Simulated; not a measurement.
`N[CH2][ZnH]` → `[CH2]` (triplet) + `[NH2][ZnH]` at 400 K and 1 bar (formal loss of a carbene).

Calculated with an electronic-structure code (gas phase, PBE0-D4/def2-TZVP geometries, no zero-point term in ΔE). CCSD(T)/CBS is the MP2 limit (def2-TZVPP, def2-QZVPP) plus CCSD(T) − MP2 in def2-TZVPP, frozen cores. This one scheme is used for every species. Triplets are unrestricted, without spin–orbit coupling. Scalar relativity is left out up to krypton. One conformer a species, not always the lowest.

```
          species  CCSD(T)/CBS energy (Eh)  H − E (kJ/mol)  S (J/(mol·K))
    `N[CH2][ZnH]`              -1874.10358           180.8          320.1
`[CH2]` (triplet)                -39.09499            59.0          205.7
     `[NH2][ZnH]`              -1834.88092            99.5          279.2
```

H − E and S are ideal-gas, rigid-rotor, harmonic terms from PBE0-D4/def2-TZVP, for one conformer and one mirror image of each species, with the whole ground term of open shells counted as degenerate. 1 Eh = 2625.50 kJ/mol, R = 8.31446 J/(mol·K).

Task: By hand: ΔE, ΔH, ΔS and ΔG.

Result: ΔE = (-39.09499) + (-1834.88092) − (-1874.10358) = 0.12767 Eh = 335.2 kJ/mol. Δ(H − E) = 59.0 + 99.5 − 180.8 = -22.3, so ΔH = 312.9 kJ/mol. ΔS = 205.7 + 279.2 − 320.1 = 164.8 J/(mol·K). ΔG = 312.9 − 400 × (164.8)/1000 = 247.0 kJ/mol.

Task: By hand: the equilibrium constant, and the temperature at which ΔG would vanish if ΔH and ΔS stayed fixed.

Result: log₁₀ K = −ΔG/(RT ln 10) = -32.3. ΔG = 0 at ΔH/ΔS = 1899 K.

The number of gas molecules changes by +1, which sets the sign of ΔS. A doubt of 5 kJ/mol in ΔE shifts log₁₀ K by 0.7 here. Other conformers and mirror images would add mixing entropy, several J/(mol·K) or more a flexible species. A triplet takes part, so the spin changes. These are equilibria of isolated gas molecules and say nothing of rates. Largest T1 diagnostic: 0.016 (customary marks: 0.02 for closed shells, 0.045 for open ones).

Wall times of runs on species here (3 to 8 atoms): CCSD(T)/def2-TZVPP single point, 1 s; PBE0-D4/def2-TZVPP single point (3 runs), 0.5 to 3.3 s each; CCSD(T)/def2-QZVPP single point, 5.5 s; PBE0-D4/def2-TZVP relaxation (3 runs), 2.4 to 21 s each; PBE0-D4/def2-TZVP vibrational analysis (3 runs), 1.9 s to 1.8 min each. They ran on 2 threads of AMD EPYC 7R13 or Arm Neoverse V2 (where recorded). Some hosts were shared, and the program was a development build.
